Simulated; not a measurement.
Sg II, 105 electrons, occupied as [Rn] 5f14 6d2.5 7s0.5 7p2 (fractional occupations, a model configuration).

All-electron calculation, scalar-relativistic Kohn-Sham, r2SCAN, spin-polarised, spherical densities, finite nucleus; open shells are filled with parallel spins first (spin-orbit coupling, left out, can overturn this in heavy ions); meta-GGA in the generalised Kohn-Sham scheme; Fermi nuclear charge, rms radius 5.97 fm (estimated from 0.836 A^(1/3) + 0.57 fm). Program: a radial shooting solver on a logarithmic mesh with Libxc functionals.

Energy parts (Ry):
| part | energy |
|---|---|
| total | -80917.4953 |
| kinetic | 102521.3606 |
| electron-nucleus | -211458.9867 |
| Hartree | 29247.4355 |
| exchange-correlation | -1227.3048 |

Orbitals (lengths in bohr, moments of r in powers of bohr; r(max) is where P^2 peaks):
orbital,occ.,eigenvalue (Ry),r(max)
1s up,1,-12192.25,0.006074
1s down,1,-12192.25,0.006074
2s up,1,-2420.633,0.03812
2s down,1,-2420.626,0.03812
2p up,3,-1886.700,0.03432
2p down,3,-1886.693,0.03432
3s up,1,-640.2080,0.1093
3s down,1,-640.2072,0.1093
3p up,3,-496.0912,0.1160
3p down,3,-496.0902,0.1160
3d up,5,-397.7563,0.09582
3d down,5,-397.7522,0.09582
4s up,1,-178.0401,0.2424
4s down,1,-178.0345,0.2424
4p up,3,-131.1793,0.2664
4p down,3,-131.1750,0.2664
4d up,5,-93.52800,0.2690
4d down,5,-93.52222,0.2690
4f up,7,-57.02723,0.2286
4f down,7,-57.02153,0.2286
5s up,1,-44.01401,0.4887
5s down,1,-43.99735,0.4887
5p up,3,-28.81525,0.5521
5p down,3,-28.80263,0.5522
5d up,5,-15.49136,0.6103
5d down,5,-15.48020,0.6104
6s up,1,-7.81519,1.002
6s down,1,-7.75966,0.9998
6p up,3,-4.08497,1.219
6p down,3,-3.96371,1.211
5f up,7,-3.25188,0.7022
5f down,7,-3.21929,0.7016
7s up,0.5,-1.32835,2.413
6d up,2.5,-1.20113,1.669
7s down,0,-0.99982,2.390
6d down,0,-0.96029,1.620
7p up,2,-0.69706,3.227

The highest occupied level is 7p up at -9.484 eV. The configuration is held as typed, so some empty levels lie below it. Spin moment in Bohr magnetons: 5. Summed over all electrons, <r^2> = 84.10 bohr^2, which gives a Langevin (diamagnetic) susceptibility term of -66.6 x 10^-6 cm^3/mol. The electron density at the nucleus is 2.34e+07 e/bohr^3 (large components only).

The calculation behind this needed 0.32 s of wall time on one thread (processor not recorded).
